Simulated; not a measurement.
Results of a calculation; reference values are marked as such.
Dispersion coefficients C6 (hartree bohr^6) between ground-configuration atoms and ions, from the Casimir-Polder integral (3/pi) of alpha_A(iw) alpha_B(iw). Code: a radial shooting solver on a logarithmic mesh with Libxc functionals. Model: scalar-relativistic Kohn-Sham, exchange-only LDA, spin-polarised, spherical densities, finite nucleus; open shells are filled with parallel spins first (spin-orbit coupling, left out, can overturn this in heavy ions); Fermi nuclear charge, rms radius of each element as measured or else 0.836 A^(1/3) + 0.57 fm. Response by self-consistent Sternheimer equations with the Hartree and adiabatic exchange-only LDA kernel, the relativistic mass of each level held fixed and spin-orbit coupling left out. For heavy and open-shell atoms this level of theory can miss by tens of per cent.

| C6 | I | Fm | Co+ | Mg | Er3+ | Tc3+ | Ge3+ | Ge+ |
|---|---|---|---|---|---|---|---|---|
| I | 406.9 |  |  |  |  |  |  |  |
| Fm | 773.5 | 1717 |  |  |  |  |  |  |
| Co+ | 130.2 | 245.0 | 42.57 |  |  |  |  |  |
| Mg | 477.6 | 1089 | 149.0 | 698.0 |  |  |  |  |
| Er3+ | 89.80 | 148.5 | 30.99 | 84.52 | 26.55 |  |  |  |
| Tc3+ | 95.04 | 160.1 | 32.19 | 92.86 | 26.48 | 26.78 |  |  |
| Ge3+ | 74.40 | 135.2 | 24.46 | 81.51 | 18.35 | 18.91 | 14.20 |  |
| Ge+ | 213.3 | 405.8 | 68.24 | 250.7 | 47.03 | 49.74 | 39.02 | 111.8 |

Static polarisabilities (bohr^3): I ([Kr] 4d10 5s2 5p5) 36.88, Fm ([Rn] 5f12 7s2) 121.5, Co+ ([Ar] 3d8) 11.80, Mg ([Ne] 3s2) 77.40, Er3+ ([Xe] 4f11) 5.129, Tc3+ ([Kr] 4d4) 5.822, Ge3+ ([Ar] 3d10 4s1) 5.821, Ge+ ([Ar] 3d10 4s2 4p1) 19.29. The combination rule 2 Ca Cb / ((alpha_b/alpha_a) Ca + (alpha_a/alpha_b) Cb) gives 241.6 for Fm-Co+, against 245.0 from the integral.

Time and hardware: 8 timed runs behind this took 0.71 to 4.5 s of wall time each (median 1.7 s), on one thread (processor not recorded).
